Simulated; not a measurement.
Results of a calculation; reference values are marked as such.
He II, configuration 1s1.

Code: a radial shooting solver on a logarithmic mesh with Libxc functionals. Model: scalar-relativistic Kohn-Sham, LDA (Slater exchange, Perdew-Wang correlation), spin-unpolarised, spherical densities, point nucleus; without spin polarisation the odd electron is poorly described.

Energy parts (eV):
part                    energy
total                  -50.645
kinetic                 49.763
electron-nucleus      -104.055
Hartree                 16.116
exchange-correlation   -12.468

Orbitals (lengths in bohr, moments of r in powers of bohr; <r^-3> diverges for s and p1/2):
orbital  occ.  eigenvalue (eV)  <r^-3>
1s          1         -38.3890       -

The highest occupied level is 1s at -38.389 eV. Summed over all electrons, <r^2> = 0.8520 bohr^2, which gives a Langevin (diamagnetic) susceptibility term of -0.675 x 10^-6 cm^3/mol. The density falls to 0.001 e/bohr^3 at r = 2.05 bohr. For comparison, the ionisation energy in NIST's Atomic Spectra Database is 54.418 eV (theoretical). In exact Kohn-Sham theory the highest level is minus the ionisation energy, but local and semilocal functionals leave it too shallow, through self-interaction and a potential that decays too fast; potentials with the right tail come closer.

Timing: the calculation behind this took 0.02 s of wall time on one thread (processor not recorded).
